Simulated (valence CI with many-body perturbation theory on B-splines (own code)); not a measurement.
## E1 transitions of Cn81+

Level of theory: configuration interaction combined with many-body perturbation theory (CI+MBPT): three valence electrons over a frozen Dirac-Fock core [Ar] 3d10, a basis of 11 s, 11 p, 9 d, 7 f, 5 g, 2 h, 1 i functions for each j, with the one-electron correlation potential Σ1, the two-electron term Σ2, the three-electron term Σ3, Breit, model QED; selected CI, second order for the rest (own B-spline code, finite nucleus).

The last digits are not significant, and no measured levels were compared; by estimate large intervals hold to a few tenths of a per cent, small ones and those within an open d or f shell to about a per cent. The start configuration was taken from a lighter ion of the sequence.

Lines 101 to 150 of 269 in falling wavelength, among levels below 22882 × 10³ cm⁻¹, chosen from the strongest by gf and those to the six lowest levels. Wavelengths and rates use the calculated energies. Electric multipoles are in the length gauge, E1 and E2 with the static RPA response of the core. Weak lines are less certain than strong ones. Lines between different terms over intervals too small for the method are left out, as are lines whose strength nearly cancels. The highest levels of a list are the least certain.

Levels are named by their leading jj configuration (3d3/2^4 stands for four electrons in 3d with j = 3/2), which in mixed levels can hold well under half, so a name can repeat and another be missing. Letters in brackets count levels of one name in rising energy.

```csv
λ vac (Å),Upper,Lower,A (s⁻¹),S (a.u.) with core polarisation,S without
25.85,(4p1/2 4p3/2 4d5/2) J=5/2 [b],(4p1/2 4p3/2^2) J=5/2,4.06e+11,2.08e-02,2.16e-02
25.83,(4s 4p1/2 4d5/2) J=5/2 [a],(4s 4p1/2 4p3/2) J=3/2 [a],2.18e+12,1.11e-01,1.16e-01
25.80,(4p1/2 4p3/2 4d5/2) J=7/2 [b],(4p1/2 4p3/2^2) J=5/2,3.34e+12,2.26e-01,2.35e-01
25.79,(4s 4p3/2 4d5/2) J=3/2 [b],(4s 4p3/2^2) J=1/2,1.93e+12,6.52e-02,6.77e-02
25.77,(4s 4p3/2 4d5/2) J=5/2 [b],(4s 4p3/2^2) J=3/2,3.84e+12,1.95e-01,2.02e-01
25.74,(4s 4p3/2 4d5/2) J=7/2 [a],(4s 4p3/2^2) J=5/2,2.17e+12,1.46e-01,1.51e-01
25.72,(4p1/2 4p3/2 4d5/2) J=5/2 [b],(4p1/2 4p3/2^2) J=3/2,3.53e+12,1.78e-01,1.85e-01
25.58,(4s 4p3/2 4d5/2) J=3/2 [a],(4s 4p3/2^2) J=5/2,3.60e+11,1.19e-02,1.24e-02
25.45,(4s 4p1/2 4d5/2) J=5/2 [b],(4s 4p1/2 4p3/2) J=5/2,4.01e+11,1.96e-02,2.03e-02
25.40,(4p1/2^2 4f5/2) J=5/2,(4p1/2^2 4d3/2) J=3/2,1.58e+12,7.69e-02,7.98e-02
25.35,(4s 4p1/2 4f5/2) J=7/2,(4s 4p1/2 4d3/2) J=5/2,1.46e+12,9.40e-02,9.76e-02
25.32,(4s 4p1/2 4d5/2) J=3/2,(4s 4p1/2 4p3/2) J=5/2,4.67e+10,1.50e-03,1.56e-03
25.25,(4s 4p1/2 4f5/2) J=5/2 [a],(4s 4p1/2 4d3/2) J=3/2 [a],1.53e+12,7.28e-02,7.56e-02
25.03,(4s 4p3/2 4d5/2) J=7/2 [b],(4s 4p3/2^2) J=5/2,1.75e+12,1.09e-01,1.13e-01
24.93,(4s 4p1/2 4f5/2) J=5/2 [b],(4s 4p1/2 4d3/2) J=5/2,2.98e+11,1.37e-02,1.42e-02
24.63,(4s 4p1/2 4d5/2) J=5/2 [b],(4s 4p1/2 4p3/2) J=3/2 [a],1.37e+10,6.06e-04,6.29e-04
24.51,(4s 4p1/2 4d5/2) J=3/2,(4s 4p1/2 4p3/2) J=3/2 [a],1.76e+11,5.11e-03,5.31e-03
21.94,(4s^2 4f5/2) J=5/2,(4s 4p1/2 4p3/2) J=3/2 [b],8.02e+10,2.51e-03,2.61e-03
21.21,(4s^2 4f5/2) J=5/2,(4s 4p1/2 4p3/2) J=5/2,1.62e+08,4.59e-06,4.76e-06
20.63,(4s^2 4f5/2) J=5/2,(4s 4p1/2 4p3/2) J=3/2 [a],2.94e+09,7.65e-05,7.97e-05
19.34,(4s^2 4f7/2) J=7/2,(4s 4p1/2 4p3/2) J=5/2,2.17e+09,6.18e-05,6.41e-05
17.29,(4p1/2^2 4d3/2) J=3/2,(4s^2 4p3/2) J=3/2,1.19e+08,1.21e-06,1.27e-06
16.44,(4s^2 4p3/2) J=3/2,(4s 4p1/2^2) J=1/2,6.29e+09,5.53e-05,5.75e-05
13.74,(4p1/2^2 4d5/2) J=5/2,(4s^2 4p3/2) J=3/2,3.85e+07,2.96e-07,3.06e-07
12.81,(4s 4p1/2 4f5/2) J=5/2 [a],(4s^2 4p3/2) J=3/2,5.46e+08,3.40e-06,3.54e-06
12.58,(4p1/2^2 4f5/2) J=5/2,(4s 4p1/2 4p3/2) J=3/2 [b],9.29e+09,5.48e-05,5.71e-05
12.52,(4s 4p1/2 4f5/2) J=5/2 [b],(4s^2 4p3/2) J=3/2,5.66e+09,3.29e-05,3.43e-05
12.51,(4s 4p1/2 4f5/2) J=3/2,(4s^2 4p3/2) J=3/2,3.42e+10,1.32e-04,1.38e-04
12.34,(4p1/2^2 4f5/2) J=5/2,(4s 4p1/2 4p3/2) J=5/2,1.61e+10,8.96e-05,9.36e-05
12.14,(4p1/2^2 4f5/2) J=5/2,(4s 4p1/2 4p3/2) J=3/2 [a],9.84e+07,5.21e-07,5.48e-07
11.82,(4s 4p1/2 4f7/2) J=5/2,(4s^2 4p3/2) J=3/2,3.06e+09,1.50e-05,1.56e-05
11.64,(4p1/2^2 4f7/2) J=7/2,(4s 4p1/2 4p3/2) J=5/2,6.19e+08,3.85e-06,3.99e-06
10.79,(4s 4p1/2 4p3/2) J=3/2 [a],(4s^2 4p1/2) J=1/2,4.30e+11,1.07e-03,1.11e-03
10.77,(4p1/2 4p3/2 4d5/2) J=7/2 [a],(4s 4p1/2 4d5/2) J=5/2 [b],1.63e+12,8.03e-03,8.38e-03
10.76,(4s 4p3/2 4d5/2) J=5/2 [a],(4s^2 4d5/2) J=5/2,5.55e+12,2.05e-02,2.14e-02
10.71,(4s 4p3/2^2) J=5/2,(4s^2 4p3/2) J=3/2,8.76e+12,3.19e-02,3.33e-02
10.69,(4p1/2 4p3/2 4d5/2) J=3/2,(4s 4p1/2 4d5/2) J=3/2,1.34e+13,3.23e-02,3.37e-02
10.68,(4s 4p3/2 4d5/2) J=7/2 [a],(4s^2 4d5/2) J=5/2,2.97e+12,1.43e-02,1.49e-02
10.68,(4p1/2 4p3/2 4d5/2) J=7/2 [a],(4s 4p1/2 4d5/2) J=7/2,1.48e+12,7.11e-03,7.42e-03
10.67,(4p1/2 4p3/2^2) J=3/2,(4s 4p1/2 4p3/2) J=1/2,1.81e+13,4.33e-02,4.52e-02
10.66,(4s 4p3/2 4d5/2) J=3/2 [a],(4s^2 4d5/2) J=5/2,3.59e+12,8.57e-03,8.95e-03
10.65,(4p1/2 4p3/2 4d5/2) J=5/2 [a],(4s 4p1/2 4d5/2) J=5/2 [b],1.32e+13,4.72e-02,4.92e-02
10.64,(4p1/2 4p3/2^2) J=3/2,(4s 4p1/2 4p3/2) J=3/2 [b],2.69e+12,6.40e-03,6.68e-03
10.63,(4p1/2 4p3/2 4d5/2) J=9/2,(4s 4p1/2 4d5/2) J=7/2,1.56e+13,9.27e-02,9.67e-02
10.61,(4p1/2 4p3/2^2) J=5/2,(4s 4p1/2 4p3/2) J=3/2 [b],1.77e+13,6.26e-02,6.53e-02
10.60,(4p1/2 4p3/2 4d3/2) J=5/2 [a],(4s 4p1/2 4d3/2) J=5/2,8.14e+12,2.88e-02,3.00e-02
10.56,(4p1/2 4p3/2 4d3/2) J=3/2 [a],(4s 4p1/2 4d3/2) J=5/2,5.33e+12,1.24e-02,1.29e-02
10.56,(4p1/2 4p3/2 4d5/2) J=7/2 [a],(4s 4p1/2 4d5/2) J=5/2 [a],2.11e+13,9.81e-02,1.02e-01
10.56,(4s 4p3/2 4d5/2) J=7/2 [b],(4s^2 4d5/2) J=5/2,3.09e+13,1.43e-01,1.50e-01
10.55,(4p1/2 4p3/2 4d5/2) J=5/2 [a],(4s 4p1/2 4d5/2) J=7/2,4.54e+12,1.58e-02,1.65e-02
```

The run behind this took 3.1 min of wall time on one thread of Intel Xeon Platinum 8488C (Sapphire Rapids). The host was shared with other jobs.
